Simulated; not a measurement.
Values are calculated unless marked as measured or tabulated.
Th84+, configuration [He] 2s2 2p2. Level of theory: scalar-relativistic Kohn-Sham, MS2 meta-GGA, spin-polarised, spherical densities, finite nucleus; open shells are filled with parallel spins first (spin-orbit coupling, left out, can overturn this in heavy ions); meta-GGA in the generalised Kohn-Sham scheme; Fermi nuclear charge, rms radius 5.7848 fm (a radial shooting solver on a logarithmic mesh with Libxc functionals).

Local quantities along the radius. ELF = 1/(1 + alpha^2) is the electron localisation function; alpha = (tau - tau_W)/tau_unif compares the Pauli kinetic energy density with that of the uniform gas (summed over spins); r v_xc is r times the local exchange-correlation potential of spin up (hartree bohr, multiplicative part alone); -r V(r) is the screened charge that the Kohn-Sham potential of spin up presents (atomic units). tau is taken from the large components.

r (bohr),ELF,alpha,r v_xc,-r V(r)
0.0006118,1.000,0.005383,-0.1108,89.90
0.0006681,1.000,0.005519,-0.1162,89.89
0.0007354,1.000,0.005686,-0.1227,89.87
0.0008095,1.000,0.005873,-0.1297,89.86
0.0008839,1.000,0.006066,-0.1367,89.84
0.000973,1.000,0.006303,-0.1449,89.82
0.001071,1.000,0.006572,-0.1539,89.79
0.00117,1.000,0.006850,-0.1628,89.77
0.001287,1.000,0.007195,-0.1732,89.74
0.001417,1.000,0.007589,-0.1845,89.71
0.001547,1.000,0.008003,-0.1955,89.68
0.001703,1.000,0.008520,-0.2083,89.64
0.00186,1.000,0.009067,-0.2208,89.61
0.002048,1.000,0.009759,-0.2354,89.56
0.002254,1.000,0.01057,-0.2508,89.52
0.002461,1.000,0.01145,-0.2658,89.47
0.002709,1.000,0.01257,-0.2830,89.42
0.002982,1.000,0.01392,-0.3012,89.36
0.003256,1.000,0.01540,-0.3187,89.30
0.003585,1.000,0.01736,-0.3387,89.22
0.003946,1.000,0.01977,-0.3597,89.15
0.004309,0.999,0.02250,-0.3798,89.08
0.004743,0.999,0.02621,-0.4029,88.99
0.005221,0.999,0.03095,-0.4273,88.90
0.005701,0.999,0.03649,-0.4510,88.81
0.006275,0.998,0.04433,-0.4788,88.71
0.006908,0.997,0.05475,-0.5093,88.61
0.007543,0.995,0.06750,-0.5404,88.52
0.008303,0.993,0.08635,-0.5786,88.41
0.00914,0.987,0.1127,-0.6213,88.31
0.009981,0.979,0.1463,-0.6607,88.21
0.01099,0.962,0.1983,-0.6866,88.08
0.012,0.934,0.2662,-0.6440,87.89
0.01321,0.878,0.3723,-0.4017,87.49
0.01454,0.784,0.5255,-0.1920,87.11
0.01587,0.659,0.7199,-0.4574,87.23
0.01747,0.502,0.9962,-0.5394,87.14
0.01923,0.363,1.325,-0.5221,86.94
0.021,0.276,1.620,-0.5208,86.78
0.02312,0.227,1.843,-0.5320,86.61
0.02545,0.222,1.870,-0.5524,86.44
0.02779,0.255,1.708,-0.5728,86.28
0.03059,0.337,1.403,-0.5934,86.11
0.03367,0.464,1.075,-0.6967,86.02
0.03677,0.596,0.8232,-0.8927,86.04
0.04047,0.721,0.6223,-0.9736,85.93
0.04455,0.806,0.4899,-0.9664,85.75
0.04865,0.854,0.4140,-0.9582,85.59
0.05355,0.882,0.3656,-0.9499,85.43
0.05895,0.894,0.3436,-0.9314,85.29
0.06437,0.895,0.3421,-0.8941,85.15
0.07085,0.885,0.3596,-0.8128,84.99
0.07737,0.865,0.3955,-0.6742,84.79
0.08517,0.824,0.4628,-0.4220,84.49
0.09375,0.752,0.5736,-0.1994,84.24
0.1024,0.648,0.7362,-0.3903,84.41
0.1127,0.487,1.027,-0.4699,84.48
0.124,0.298,1.534,-0.3999,84.41
0.1355,0.152,2.364,-0.3625,84.36
0.1491,0.057,4.085,-0.3037,84.31
0.1641,0.017,7.691,-0.2354,84.24
0.1792,0.004,14.90,-0.1758,84.18
0.1973,0.001,33.75,-0.1206,84.12

On this mesh the ELF has minima near r = 0.025 bohr, which separate the shells, and maxima near 0.064 (0.90).

The run behind this took 0.08 s of wall time on one thread (processor not recorded).
